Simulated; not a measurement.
Values are calculated unless marked as measured or tabulated.
Po71+, 13 electrons, occupied as [Ne] 3s2 3p1.

Code: a radial shooting solver on a logarithmic mesh with Libxc functionals. Model: scalar-relativistic Kohn-Sham, exchange-only LDA, spin-polarised, spherical densities, point nucleus; open shells are filled with parallel spins first (spin-orbit coupling, left out, can overturn this in heavy ions).

Energy parts (eV):
total: -427473.08
kinetic: 506590.91
electron-nucleus: -962252.80
Hartree: 32626.92
exchange: -4438.10

Orbitals (lengths in bohr, moments of r in powers of bohr; r(max) is where P^2 peaks):
orbital  occ.  eigenvalue (eV)    r(max)      <r>  <1/r>
1s up       1        -99714.20  0.009476  0.01553  105.3
1s down     1        -99709.08  0.009476  0.01553  105.4
2s up       1        -23012.67   0.05492  0.06463  25.06
2s down     1        -23007.99   0.05492  0.06462  25.06
2p up       3        -20581.62   0.04583  0.05878  21.80
2p down     3        -20575.99   0.04584  0.05877  21.80
3s up       1        -9378.151    0.1482   0.1560  10.10
3s down     1        -9360.372    0.1482   0.1560  10.10
3p up       1        -8670.243    0.1467   0.1549  9.165
3p down     0        -8652.592    0.1467   0.1549  9.163
3d up       0        -8144.729    0.1165   0.1371  8.585
3d down     0        -8129.536    0.1164   0.1370  8.590
4s up       0        -5014.198    0.2931   0.2896  5.371
4s down     0        -5006.455    0.2934   0.2899  5.364

The highest occupied level is 3p up at -8670.2 eV. Summed over all electrons, <r^2> = 0.1191 bohr^2, which gives a Langevin (diamagnetic) susceptibility term of -0.0944 x 10^-6 cm^3/mol.

Time and hardware: the calculation behind this took 0.13 s (wall time) on one thread (processor not recorded).
